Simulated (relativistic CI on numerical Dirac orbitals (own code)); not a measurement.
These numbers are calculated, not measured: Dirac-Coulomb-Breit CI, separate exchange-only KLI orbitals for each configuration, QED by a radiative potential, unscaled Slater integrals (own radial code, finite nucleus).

The strongest absorption lines from the ground level of an ion, among the configurations computed and to levels below about 418 eV (vacuum wavelength in Å, gf): 32.313 (0.08), 33.036 (0.076), 33.295 (0.1), 33.670 (0.86), 33.786 (0.49), 34.020 (0.1), 97.680 (1.7), 192.85 (0.43).

**Question.** Which ion is it?
A. Th29+
B. Th27+
C. Th31+
D. Fr26+

**Answer.** A. Th29+ has 61 electrons and the ground level 4f14 5s 2S_1/2; the strongest line goes to 4f14 5p 2P°_3/2. The pattern of lines fixes the number of electrons, and along that sequence the line energies rise steadily with the charge (about as its square where n changes within one kind of shell, about linearly where n is kept but much faster in heavy ions where fine structure, which grows about as Z⁴, sets the gap, and irregularly where shells cross), which fixes Z. Configurations outside the model, such as inner-shell arrays, can give stronger lines. At this charge energies of transitions that change n are usually good to better than 1 %, and those within a shell (Δn = 0) to a few per cent.

LS names give the leading component of a level, which can be under half, so a name can repeat, a term be missing and a line seem to break the LS rules.

Run time: the calculation behind this needed 3.9 s on one thread (processor not recorded).
